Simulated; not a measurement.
Program: an electronic-structure code.

Input file:

```yaml
crystal:
  periodic: [false, false, false]
  atoms:
    - { symbol: Sb, position_ang: [-0.749343, -0.997324, -0.531289] }
    - { symbol: Te, position_ang: [0.190886, 1.578837, -0.99522] }
    - { symbol: H, position_ang: [-1.207902, -0.698922, 1.09018] }
    - { symbol: H, position_ang: [0.76421, -1.617629, -0.028735] }
    - { symbol: H, position_ang: [1.05195, 1.661438, 0.423764] }
basis:
  gaussian: { orbitals: def2-SVP }
hamiltonian:
  xc: cam_b3lyp
  dispersion: d4
neb:
  order_check: false
  images: 8
  f_tol: 0.05
  max_iterations: 8
  initial_path: idpp
  climbing: false
  final_atoms:
    - { symbol: Sb, position_ang: [-0.749343, -0.997324, -0.531289] }
    - { symbol: Te, position_ang: [0.190886, 1.578837, -0.99522] }
    - { symbol: H, position_ang: [-1.207902, -0.698922, 1.09018] }
    - { symbol: H, position_ang: [0.76421, -1.617629, -0.028735] }
    - { symbol: H, position_ang: [1.05195, 1.661438, 0.423764] }
```

Launched with:

```bash
$ dft run input.yaml --threads 1 --pin off --max-ram 2048MiB --backend cpu --events-out ev --progress --plain --runs-dir out
```

Does this input run?

The program refused the input.

```
Error: invalid value for `neb.final_atoms`: is identical to crystal.atoms — the two endpoints must differ for a path to exist
```

Cost: the CAM-B3LYP-D4/def2-SVP path search behind this (5 atoms in its input) lasted 0.03 s of wall time on one thread of Intel Xeon Platinum 8259CL (Skylake/Cascade Lake). The host was shared with other jobs. The program was a development build.
